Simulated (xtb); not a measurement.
Relaxation of H8Si4 (intended: SMILES [SiH2]1[SiH2][SiH2][SiH2]1; all coordinates scaled by 1.20). Method: GFN2-xTB in xtb.

```bash
xtb start.xyz --gfn 2 --chrg 0 --uhf 0 --ohess vtight --cycles 600 --iterations 500
```

```xyz
12

Si     0.387642     1.574294     0.980366
Si    -0.692665     1.051984    -1.415313
Si    -0.387642    -1.574294    -0.980366
Si     0.692665    -1.051984     1.415313
H      1.935990     2.408601     0.842740
H     -0.776726     2.299947     2.089544
H      0.320376     1.627477    -2.740093
H     -2.392184     1.518937    -1.493177
H      0.776726    -2.299947    -2.089544
H     -1.935990    -2.408601    -0.842740
H      2.392184    -1.518937     1.493177
H     -0.320407    -1.627543     2.740024
```

Output:

```
   -------------------------------------------------
          |                Calculation Setup                |
           -------------------------------------------------

          program call               : xtb start.xyz --gfn 2 --chrg 0 --uhf 0 --ohess vtight --cycles 600 --iterations 500
          coordinate file            : start.xyz


molecular fragmentation (1/2 indicates fragments):
111112121212
# atoms in fragment 1/2:     8     4
 fragment masses (1/2) :      116.37        4.03
CMA distance (Bohr)    :   2.921
constraining FC (au)   :  0.0500

           -------------------------------------------------
          |                 G F N 2 - x T B                 |
           -------------------------------------------------

        Reference                      10.1021/acs.jctc.8b01176
      * Hamiltonian:
        H0-scaling (s, p, d)           1.850000    2.230000    2.230000
        zeta-weighting                 0.500000
      * Dispersion:
        s8                             2.700000
        a1                             0.520000
        a2                             5.000000
        s9                             5.000000
      * Repulsion:
        kExp                           1.500000    1.000000
        rExp                           1.000000
      * Coulomb:
        alpha                          2.000000
        third order                    shell-resolved
        anisotropic                    true
        a3                             3.000000
        a5                             4.000000
        cn-shift                       1.200000
        cn-exp                         4.000000
        max-rad                        5.000000


          ...................................................
          :                      SETUP                      :
          :.................................................:
          :  # basis functions                  48          :
          :  # atomic orbitals                  44          :
          :  # shells                           20          :
          :  # electrons                        24          :
          :  max. iterations                   500          :
          :  Hamiltonian                  GFN2-xTB          :
          :  restarted?                      false          :
          :  GBSA solvation                  false          :
          :  PC potential                    false          :
          :  electronic temp.          300.0000000     K    :
          :  accuracy                    1.0000000          :
          :  -> integral cutoff          0.2500000E+02      :
          :  -> integral neglect         0.1000000E-07      :
          :  -> SCF convergence          0.1000000E-05 Eh   :
          :  -> wf. convergence          0.1000000E-03 e    :
          :  Broyden damping             0.4000000          :
          :  net charge                          0          :
          :  unpaired electrons                  0          :
          ...................................................

 iter      E             dE          RMSdq      gap      omega  full diag
   1    -10.6549325 -0.106549E+02  0.689E+00    2.43       0.0  T
   2    -10.7547390 -0.998064E-01  0.280E+00    2.38       1.0  T
   3    -10.7555069 -0.767952E-03  0.139E+00    2.41       1.0  T
   4    -10.7556274 -0.120500E-03  0.369E-01    2.47       1.0  T
   5    -10.7555331  0.942703E-04  0.351E-01    2.45       1.0  T
   6    -10.7558786 -0.345441E-03  0.133E-01    2.45       1.0  T
   7    -10.7559272 -0.486134E-04  0.768E-02    2.46       1.0  T
   8    -10.7559445 -0.172871E-04  0.199E-02    2.46       1.4  T
   9    -10.7559459 -0.141368E-05  0.455E-03    2.46       6.4  T
  10    -10.7559460 -0.652914E-07  0.128E-03    2.46      22.5  T
  11    -10.7559460 -0.189111E-08  0.129E-03    2.46      22.4  T
  12    -10.7559460 -0.221370E-08  0.958E-04    2.46      30.1  T
  13    -10.7559460 -0.301505E-08  0.326E-05    2.46     884.8  T

   *** convergence criteria satisfied after 13 iterations ***

         #    Occupation            Energy/Eh            Energy/eV
      -------------------------------------------------------------
         1        2.0000           -0.7234722             -19.6867
       ...           ...                  ...                  ...
         6        2.0000           -0.4083619             -11.1121
         7        2.0000           -0.4083583             -11.1120
         8        2.0000           -0.4058865             -11.0447
         9        2.0000           -0.3839722             -10.4484
        10        2.0000           -0.3503848              -9.5345
        11        2.0000           -0.3503799              -9.5343
        12        2.0000           -0.3180463              -8.6545 (HOMO)
        13                         -0.2277042              -6.1961 (LUMO)
        14                         -0.2276955              -6.1959
[...]
 q only:        0.000      -0.000       0.000
   full:        0.000      -0.000       0.000       0.000
molecular quadrupole (traceless):
                xx          xy          yy          xz          yz          zz
 q only:        1.772       0.119      -1.198      -1.367      -0.055      -0.574
  q+dip:        2.443       0.164      -1.651      -1.885      -0.075      -0.791
   full:        3.237       0.218      -2.188      -2.498      -0.100      -1.049

           -------------------------------------------------
          |                Geometry Summary                 |
           -------------------------------------------------

      molecular mass/u    :      120.4055208
   center of mass at/Å    :       -0.0000009      -0.0000130      -0.0000049
  moments of inertia/u·Å² :        0.1933684E+03   0.1933694E+03   0.3654991E+03
rotational constants/cm⁻¹ :        0.8717884E-01   0.8717839E-01   0.4612222E-01

 * 12 selected distances

     #   Z          #   Z                                           value/Å
     1  14 Si       2  14 Si                                      2.3556442
     2  14 Si       3  14 Si                                      2.3556409
     1  14 Si       4  14 Si                                      2.3556395
     3  14 Si       4  14 Si                                      2.3556522 (max)
     1  14 Si       5   1 H                                       1.4692132
     1  14 Si       6   1 H                                       1.4692138
     2  14 Si       7   1 H                                       1.4692126
     2  14 Si       8   1 H                                       1.4692121
     3  14 Si       9   1 H                                       1.4692119 (min)
     3  14 Si      10   1 H                                       1.4692120
     4  14 Si      11   1 H                                       1.4692139
     4  14 Si      12   1 H                                       1.4692134

 * 2 distinct bonds (by element types)

   Z      Z             #   av. dist./Å        max./Å        min./Å
   1 H   14 Si          8     1.4692129     1.4692139     1.4692119
  14 Si  14 Si          4     2.3556442     2.3556522     2.3556395

           -------------------------------------------------
          |               Frequency Printout                |
           -------------------------------------------------
 projected vibrational frequencies (cm⁻¹)
eigval :       -0.00    -0.00     0.00     0.00     0.00     0.00
eigval :       68.55   245.50   279.44   292.47   292.58   381.81
eigval :      381.86   382.61   390.85   398.55   418.14   430.02
eigval :      483.44   483.52   489.26   605.57   616.49   617.01
eigval :      824.28   834.03   834.19   861.81  2150.93  2164.25
eigval :     2164.34  2171.14  2179.07  2179.11  2189.28  2190.73
 reduced masses (amu)
   1: 25.45   2: 25.11   3: 25.32   4: 24.04   5: 23.55   6: 25.10   7: 16.34   8: 26.53
   9:  1.70  10:  3.63  11:  3.63  12: 23.91  13: 23.91  14: 26.35  15: 11.73  16:  1.01
  17:  4.99  18: 25.71  19:  2.56  20:  2.55  21:  1.01  22:  2.74  23:  5.07  24:  5.06
  25:  1.93  26:  2.28  27:  2.27  28:  2.67  29:  2.03  30:  2.09  31:  2.09  32:  1.72
  33:  1.67  34:  1.67  35:  1.64  36:  2.13
 IR intensities (km·mol⁻¹)
   1:  0.00   2:  0.00   3:  0.00   4:  0.00   5:  0.00   6:  0.00   7:  0.01   8:  0.00
   9: 60.98  10:  0.00  11:  0.00  12: 15.16  13: 15.36  14:  0.00  15:  0.01  16:  0.01
  17:  0.00  18:  0.00  19:  0.00  20:  0.00  21:  0.01  22:  0.00  23:618.04  24:608.57
Molecule has the following symmetry elements: (i) (C4) 5*(C2) (S4) 5*(sigma)
It seems to be the D4h point group
  25:  0.00  26:444.72  27:441.44  28:  0.00  29:  0.01  30:  0.00  31:  0.00  32:  0.00
  33:365.59  34:367.98  35:  0.00  36:******
 Raman intensities (Ä⁴*amu⁻¹)
   1:  0.00   2:  0.00   3:  0.00   4:  0.00   5:  0.00   6:  0.00   7:  0.00   8:  0.00
   9:  0.00  10:  0.00  11:  0.00  12:  0.00  13:  0.00  14:  0.00  15:  0.00  16:  0.00
  17:  0.00  18:  0.00  19:  0.00  20:  0.00  21:  0.00  22:  0.00  23:  0.00  24:  0.00
  25:  0.00  26:  0.00  27:  0.00  28:  0.00  29:  0.00  30:  0.00  31:  0.00  32:  0.00
  33:  0.00  34:  0.00  35:  0.00  36:  0.00
 output can be read by thermo (or use thermo option).
 writing <g98.out> molden fake output.
 recommended (thermochemical) frequency scaling factor: 1.0
           -------------------------------------------------
          |             Thermodynamic Functions             |
           -------------------------------------------------

d4h symmetry found (for desy threshold:  0.10E+00) used in thermo

          ...................................................
          :                      SETUP                      :
          :.................................................:
          :  # frequencies                          30      :
          :  # imaginary freq.                       0      :
          :  linear?                             false      :
          :  only rotor calc.                    false      :
          :  symmetry                              d4h      :
          :  rotational number                       8      :
          :  scaling factor                  1.0000000      :
          :  rotor cutoff                   50.0000000 cm⁻¹ :
          :  imag. cutoff                  -20.0000000 cm⁻¹ :
          :.................................................:

    mode    ω/cm⁻¹     T·S(HO)/kcal·mol⁻¹    T·S(FR)/kcal·mol⁻¹   T·S(vib)
   ------------------------------------------------------------------------
       1     68.55    -1.25061 ( 77.94%)    -0.96278 ( 22.06%)    -1.18711
       2    245.50    -0.52555 ( 99.83%)    -0.58507 (  0.17%)    -0.52565
       3    279.44    -0.45828 ( 99.90%)    -0.54671 (  0.10%)    -0.45837
       4    292.47    -0.43518 ( 99.91%)    -0.53322 (  0.09%)    -0.43527
       5    292.58    -0.43500 ( 99.91%)    -0.53311 (  0.09%)    -0.43508
   ------------------------------------------------------------------------

   temp. (K)  partition function   enthalpy   heat capacity  entropy
                                   cal/mol     cal/K/mol   cal/K/mol   J/K/mol
 298.15  VIB   62.9                 3901.902     28.198     21.107
         ROT  0.353E+05              888.752      2.981     23.791
         INT  0.222E+07             4790.654     31.179     44.897
         TR   0.128E+28             1481.254      4.968     40.253
         TOT                        6271.9078    36.1475    85.1506   356.2701

       T/K    H(0)-H(T)+PV         H(T)/Eh          T*S/Eh         G(T)/Eh
   ------------------------------------------------------------------------
    298.15    0.999492E-02    0.737855E-01    0.404578E-01    0.333277E-01
   ------------------------------------------------------------------------

         :::::::::::::::::::::::::::::::::::::::::::::::::::::
         ::                  THERMODYNAMIC                  ::
         :::::::::::::::::::::::::::::::::::::::::::::::::::::
         :: total free energy         -10.884869684316 Eh   ::
         ::.................................................::
         :: total energy              -10.918197427735 Eh   ::
         :: zero point energy           0.063790616910 Eh   ::
         :: G(RRHO) w/o ZPVE           -0.030462873492 Eh   ::
         :: G(RRHO) contrib.            0.033327743419 Eh   ::
         :::::::::::::::::::::::::::::::::::::::::::::::::::::

optimized geometry written to: xtbopt.xyz


           -------------------------------------------------
          | TOTAL ENERGY              -10.918197427735 Eh   |
          | TOTAL ENTHALPY            -10.844411889566 Eh   |
          | TOTAL FREE ENERGY         -10.884869684316 Eh   |
          | GRADIENT NORM               0.000003875629 Eh/α |
          | HOMO-LUMO GAP               2.930407427843 eV   |
           -------------------------------------------------
```

Outcome: the intended bonds are there; minimum. Bonds are judged by distance (1.2 times the sum of covalent radii, 1.32 for bridging hydrogen, 1.5 where pieces are held stiffly; atoms across a flat four-ring of two O, N, S or halogen bridges, and doubly bridged s-block atoms, are not joined).
